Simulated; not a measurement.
**Nudged elastic band run: CH7GaS**

The input (input.yaml):

```yaml
crystal:
  periodic: [false, false, false]
  atoms:
    - { symbol: Ga, position_ang: [-0.958096, 0.429804, 0.4726] }
    - { symbol: C, position_ang: [0.231019, 0.998558, -1.026414] }
    - { symbol: H, position_ang: [-2.284968, -0.370807, 0.146702] }
    - { symbol: H, position_ang: [-0.828853, 1.146969, 1.877112] }
    - { symbol: H, position_ang: [1.649281, -1.341487, 1.164825] }
    - { symbol: S, position_ang: [0.387686, -1.820632, 1.278587] }
    - { symbol: H, position_ang: [-0.184179, 1.914333, -1.482465] }
    - { symbol: H, position_ang: [1.249644, 1.24035, -0.682675] }
    - { symbol: H, position_ang: [0.2954, 0.2392, -1.822425] }
    - { symbol: H, position_ang: [0.442966, -2.436189, 0.074255] }
basis:
  gaussian: { orbitals: def2-SVP }
hamiltonian:
  xc: b3lyp
neb:
  order_check: false
  images: 5
  f_tol: 0.03
  max_iterations: 60
  final_atoms:
    - { symbol: Ga, position_ang: [-1.40572412, -0.44372888, 1.28832291] }
    - { symbol: C, position_ang: [1.0297406, 1.01849509, -1.26988186] }
    - { symbol: H, position_ang: [-2.27284497, -0.77025317, 0.02613805] }
    - { symbol: H, position_ang: [-1.50787777, 0.82698229, 2.19438698] }
    - { symbol: H, position_ang: [1.2838132, 0.18674271, -0.59661477] }
    - { symbol: S, position_ang: [0.13533063, -1.91478668, 1.92214973] }
    - { symbol: H, position_ang: [0.67392033, 1.87779496, -0.68251351] }
    - { symbol: H, position_ang: [1.92516141, 1.31465271, -1.83472348] }
    - { symbol: H, position_ang: [0.24524684, 0.70148634, -1.97218227] }
    - { symbol: H, position_ang: [-0.10686615, -2.79728639, 0.92502023] }
  initial_path:
    images:
      - { positions_ang: [[-0.958096, 0.429804, 0.4726], [0.231019, 0.998558, -1.026414], [-2.284968, -0.370807, 0.146702], [-0.828853, 1.146969, 1.877112], [1.649281, -1.341487, 1.164825], [0.387686, -1.820632, 1.278587], [-0.184179, 1.914333, -1.482465], [1.249644, 1.24035, -0.682675], [0.2954, 0.2392, -1.822425], [0.442966, -2.436189, 0.074255]] }
      - { positions_ang: [[-1.00091221, 0.32540414, 0.54899277], [0.33998547, 0.88557869, -0.95815808], [-2.30685376, -0.34325553, 0.06192768], [-0.93639552, 1.14845986, 1.87001987], [1.35252887, -0.98508327, 0.84141214], [0.51684454, -1.76418502, 1.30299757], [-0.00805686, 1.84500019, -1.18144492], [1.35937836, 1.03976427, -0.85680606], [0.16531807, 0.26859424, -1.76080269], [0.51806304, -2.42017856, 0.13196372]] }
      - { positions_ang: [[-1.04372842, 0.22100427, 0.62538555], [0.44895195, 0.77259939, -0.88990215], [-2.32873952, -0.31570406, -0.02284663], [-1.04393804, 1.14995072, 1.86292774], [1.05577673, -0.62867954, 0.51799928], [0.64600308, -1.70773805, 1.32740814], [0.16806529, 1.77566737, -0.88042485], [1.46911271, 0.83917855, -1.03093713], [0.03523614, 0.29798848, -1.69918039], [0.59316009, -2.40416813, 0.18967244]] }
      - { positions_ang: [[-1.08654463, 0.11660441, 0.70177832], [0.55791842, 0.65962008, -0.82164623], [-2.35062528, -0.2881526, -0.10762095], [-1.15148056, 1.15144159, 1.85583562], [0.7590246, -0.27227581, 0.19458643], [0.77516161, -1.65129107, 1.35181871], [0.34418743, 1.70633456, -0.57940477], [1.57884707, 0.63859282, -1.20506819], [-0.09484579, 0.32738273, -1.63755808], [0.66825713, -2.38815769, 0.24738116]] }
      - { positions_ang: [[-1.19293779, -0.07017336, 0.89729319], [0.71519248, 0.77924508, -0.97105811], [-2.32469851, -0.44885279, -0.06303462], [-1.27027963, 1.04328849, 1.96868607], [0.93395413, -0.11926963, -0.06914731], [0.56188462, -1.73912294, 1.54192905], [0.4540984, 1.76348803, -0.61377435], [1.69428518, 0.86394612, -1.41495329], [0.01851842, 0.45208393, -1.74909948], [0.4098827, -2.52453393, 0.47326085]] }
      - { positions_ang: [[-1.29933096, -0.25695112, 1.09280805], [0.87246654, 0.89887009, -1.12046998], [-2.29877174, -0.60955298, -0.01844828], [-1.3890787, 0.93513539, 2.08153652], [1.10888367, 0.03373654, -0.33288104], [0.34860763, -1.82695481, 1.73203939], [0.56400936, 1.82064149, -0.64814393], [1.80972329, 1.08929941, -1.62483839], [0.13188263, 0.57678514, -1.86064087], [0.15150828, -2.66091016, 0.69914054]] }
      - { positions_ang: [[-1.40572412, -0.44372888, 1.28832291], [1.0297406, 1.01849509, -1.26988186], [-2.27284497, -0.77025317, 0.02613805], [-1.50787777, 0.82698229, 2.19438698], [1.2838132, 0.18674271, -0.59661477], [0.13533063, -1.91478668, 1.92214973], [0.67392033, 1.87779496, -0.68251351], [1.92516141, 1.31465271, -1.83472348], [0.24524684, 0.70148634, -1.97218227], [-0.10686615, -2.79728639, 0.92502023]] }
```

Command:

```bash
$ dft run input.yaml --threads 2 --pin off --max-ram 3072MiB --backend cpu --events-out ev --progress --plain --runs-dir out
```

Output, in part (warnings, iteration lines, the closing report on the highest movable image, with atoms numbered from 0):

```
NEB end point (image 0): max|allowed force component| = 1.506e-2 eV/Å (the criterion of neb.relax_end_points is 1.000e-2)
NEB end point (image 6): max|allowed force component| = 8.229e-3 eV/Å (the criterion of neb.relax_end_points is 1.000e-2)
NEB iter   1: max|band force component| = 3.170e0 eV/Å  barrier→ = 1.1900 eV  barrier← = 2.1262 eV  Δτ_max = 0.2000 Å  (176 SCF iters)
NEB iter   2: max|band force component| = 1.156e0 eV/Å  barrier→ = 0.6203 eV  barrier← = 1.5566 eV  Δτ_max = 0.1931 Å  (136 SCF iters)
NEB iter   3: max|band force component| = 8.629e-1 eV/Å  barrier→ = 0.4927 eV  barrier← = 1.4289 eV  Δτ_max = 0.1432 Å  (137 SCF iters)
NEB iter   4: max|band force component| = 4.968e-1 eV/Å  barrier→ = 0.4249 eV  barrier← = 1.3611 eV  CI = image 2  Δτ_max = 0.2000 Å  (135 SCF iters)
NEB iter   5: max|band force component| = 1.144e0 eV/Å  barrier→ = 0.6381 eV  barrier← = 1.5744 eV  CI = image 2  Δτ_max = 0.1018 Å  (129 SCF iters)
NEB iter   6: max|band force component| = 9.965e-1 eV/Å  barrier→ = 0.7655 eV  barrier← = 1.7017 eV  CI = image 2  Δτ_max = 0.2000 Å  (127 SCF iters)
NEB iter   7: max|band force component| = 5.955e-1 eV/Å  barrier→ = 0.9592 eV  barrier← = 1.8955 eV  CI = image 2  Δτ_max = 0.0908 Å  (132 SCF iters)
NEB iter   8: max|band force component| = 5.733e-1 eV/Å  barrier→ = 0.9298 eV  barrier← = 1.8660 eV  CI = image 2  Δτ_max = 0.0801 Å  (129 SCF iters)
NEB iter   9: max|band force component| = 1.296e-1 eV/Å  barrier→ = 0.9277 eV  barrier← = 1.8639 eV  CI = image 2  Δτ_max = 0.0430 Å  (127 SCF iters)
NEB iter  10: max|band force component| = 4.936e-2 eV/Å  barrier→ = 0.9236 eV  barrier← = 1.8598 eV  CI = image 2  Δτ_max = 0.0490 Å  (123 SCF iters)
NEB iter  11: max|band force component| = 6.511e-2 eV/Å  barrier→ = 0.9220 eV  barrier← = 1.8582 eV  CI = image 2  Δτ_max = 0.0246 Å  (119 SCF iters)
NEB iter  12: max|band force component| = 5.328e-2 eV/Å  barrier→ = 0.9213 eV  barrier← = 1.8575 eV  CI = image 2  Δτ_max = 0.0246 Å  (121 SCF iters)
NEB iter  13: max|band force component| = 5.552e-2 eV/Å  barrier→ = 0.9205 eV  barrier← = 1.8567 eV  CI = image 2  Δτ_max = 0.0246 Å  (122 SCF iters)
NEB iter  14: max|band force component| = 4.120e-2 eV/Å  barrier→ = 0.9199 eV  barrier← = 1.8561 eV  CI = image 2  Δτ_max = 0.0363 Å  (118 SCF iters)
NEB iter  15: max|band force component| = 2.366e-2 eV/Å  barrier→ = 0.9192 eV  barrier← = 1.8554 eV  CI = image 2  Δτ_max = 0.0257 Å  (118 SCF iters)
NEB iter  16: max|band force component| = 2.230e-2 eV/Å  barrier→ = 0.9187 eV  barrier← = 1.8549 eV  CI = image 2  Δτ_max = 0.0236 Å  (24 SCF iters)
NEB iter  17: max|band force component| = 4.148e-2 eV/Å  barrier→ = 0.9183 eV  barrier← = 1.8546 eV  CI = image 2  Δτ_max = 0.0492 Å  (25 SCF iters)
NEB iter  18: max|band force component| = 3.500e-2 eV/Å  barrier→ = 0.9180 eV  barrier← = 1.8543 eV  CI = image 2  Δτ_max = 0.0491 Å  (119 SCF iters)
NEB iter  19: max|band force component| = 2.484e-2 eV/Å  barrier→ = 0.9179 eV  barrier← = 1.8541 eV  CI = image 2  Δτ_max = 0.0124 Å  (118 SCF iters)
NEB iter  20: max|band force component| = 2.433e-2 eV/Å  barrier→ = 0.9178 eV  barrier← = 1.8540 eV  CI = image 2  Δτ_max = 0.0000 Å  (150 SCF iters)
Total energy: -64354.53440277 eV, -2364.9855182318 hartree
Atom 0 at    -0.935486     0.176377     0.724266 Å, force     0.000702    -0.005282    -0.002754 eV/Å
Atom 1 at     0.474980     0.749948    -0.832211 Å, force     0.001385    -0.002045     0.007964 eV/Å
Atom 2 at    -2.199226    -0.445787     0.049750 Å, force    -0.001611     0.000805    -0.000120 eV/Å
Atom 3 at    -0.802960     1.180675     1.911631 Å, force     0.001813    -0.000813     0.000832 eV/Å
Atom 4 at     0.731844    -0.437903     0.082811 Å, force    -0.001591     0.008467    -0.008638 eV/Å
Atom 5 at     0.720130    -1.650921     1.178506 Å, force     0.002412    -0.002064     0.005148 eV/Å
Atom 6 at    -0.150893     1.639365    -1.039799 Å, force    -0.001870    -0.002589    -0.000537 eV/Å
Atom 7 at     1.479185     1.138909    -0.600874 Å, force     0.000606     0.000927    -0.000909 eV/Å
Atom 8 at     0.506766     0.162333    -1.762253 Å, force     0.002582     0.000384    -0.002109 eV/Å
Atom 9 at     0.175560    -2.512898     0.288276 Å, force    -0.004428     0.002212     0.001124 eV/Å
Dipole moment:     0.020546     0.028592    -0.304052 e Å
```

The forces met the threshold. The band force fell under the threshold earlier too, but the program's further tests of the path sent the band on. Neighbouring images differ by up to 1.5 eV, so the band resolves the path poorly. A vibrational analysis at the climbing image gives one clearly imaginary mode, 1214i cm⁻¹: a first-order saddle point. The orbitals stay closed-shell, which can raise the energy where a bond breaks towards radicals; this wasn't checked here.

Final band (atoms are numbered from 1 in the order of the input):

| image | path coordinate (Å) | energy (kJ/mol) | Ga1–C2 (Å) | H5–S6 (Å) | Ga1–S6 (Å) |
| --- | --- | --- | --- | --- | --- |
| 0 | 0.00 | 0.0 | 2.00 | 1.35 | 2.74 |
| 1 | 1.12 | 8.4 | 2.00 | 1.35 | 2.74 |
| 2 | 2.25 | 88.6 | 2.18 | 1.63 | 2.51 |
| 3 | 3.18 | -60.9 | 2.76 | 2.44 | 2.27 |
| 4 | 4.11 | -87.5 | 3.25 | 3.00 | 2.23 |
| 5 | 5.04 | -90.5 | 3.68 | 3.51 | 2.22 |
| 6 | 5.98 | -90.3 | 3.82 | 3.48 | 2.22 |

The run took 3.4 min on 2 threads of AMD EPYC 7R32 (Zen 2) (shared host), peak memory 0.25 GiB.
